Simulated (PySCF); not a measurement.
# Dipole moment and polarisability of `C=C(C)[P@@H](=O)CC#N`

Species: C₅H₈NOP.
Cartesian coordinates in Å at the GFN2-xTB level; atoms count from 1:
```xyz
16
C5H8NOP angstrom
C     -2.1235   -0.2974    0.5236
C     -0.9531    0.2941    0.3312
C     -0.7310    1.5839   -0.3822
P      0.4952   -0.5565    1.0215
O      0.2178   -1.6151    1.9902
C      1.4906   -1.2167   -0.3979
C      1.9787   -0.2100   -1.2854
N      2.3654    0.6057   -1.9876
H     -2.1801   -1.2221    1.0757
H     -3.0503    0.1149    0.1583
H     -1.6745    1.9981   -0.7298
H     -0.2558    2.3017    0.2859
H     -0.0688    1.4456   -1.2360
H      1.3048    0.4759    1.5013
H      2.3255   -1.7646    0.0522
H      0.8514   -1.9286   -0.9325
```

Level: B3LYP/def2-SVPD (PySCF), static field, nuclei fixed, core orbitals frozen in the response. The polarisability tensor in these axes (au):

```
x    98.65   3.50  -9.74
y     3.50  84.96 -12.71
z    -9.74 -12.71  82.00
```

Give the principal values, the mean and the anisotropy Δα = √{½[(α1 − α2)² + (α2 − α3)² + (α1 − α3)²]}.

Principal values 69.73, 88.86 and 107.02 au; mean 88.54 au = 13.12 Å³ = 14.60 × 10⁻⁴⁰ C²·m²/J; Δα = 32.29 au (36 % of the mean).

What is the dipole moment, and where does it point?

(-1.54, 0.46, -0.64) D, 1.73 D in size, pointing from the negative to the positive side. Measured along this direction, the outermost atoms are H15 at the negative end and H10 at the positive end.

Find the Langevin capture rate constant for NO+ (29.998 u) meeting this molecule (129.034 u), k = 2.342 × 10⁻⁹ cm³/s × √(α in Å³ / reduced mass in u).

The reduced mass is 24.34 u, so k = 1.72 × 10⁻⁹ cm³/s. The formula leaves out the permanent dipole, which adds to the capture rate.

What depolarisation ratio follows for Rayleigh scattering of linearly polarised light, taking the static tensor?

ρ = 3Δα²/(45ᾱ² + 4Δα²) = 3128.3/(352734 + 4171.0) ≈ 0.00876.

What would n − 1 = 2πNα be for an ideal gas of these molecules at 273.15 K and 1 atm, electronic part alone?

N = p/kT = 2.6868 × 10¹⁹ cm⁻³, so n − 1 = 2π × N × 13.12 × 10⁻²⁴ cm³ = 2215 × 10⁻⁶ at long wavelengths, for an ideal gas.

How large is μ²/3kT at 400 K beside α?

In Gaussian units μ²/3kT = 17.99 Å³ against 13.12 Å³, a ratio of 1.37; the Debye molar polarisation (4π/3)N_A(α + μ²/3kT) is 78.5 cm³/mol, leaving out the vibrational part.

Give the principal axes and the span of the nuclei along them.

Largest value along (0.76, 0.41, -0.50), where the nuclei span 5.75 Å; middle along (-0.62, 0.68, -0.38), 5.36 Å; least along (0.19, 0.60, 0.77), 3.42 Å. The response follows the extents in order.

Isolated species at its GFN2-xTB geometry (one conformer only).

Timing: the TDDFT B3LYP/def2-SVPD run behind this (16 atoms in its input) needed 49 s of wall time on one thread (processor not recorded).
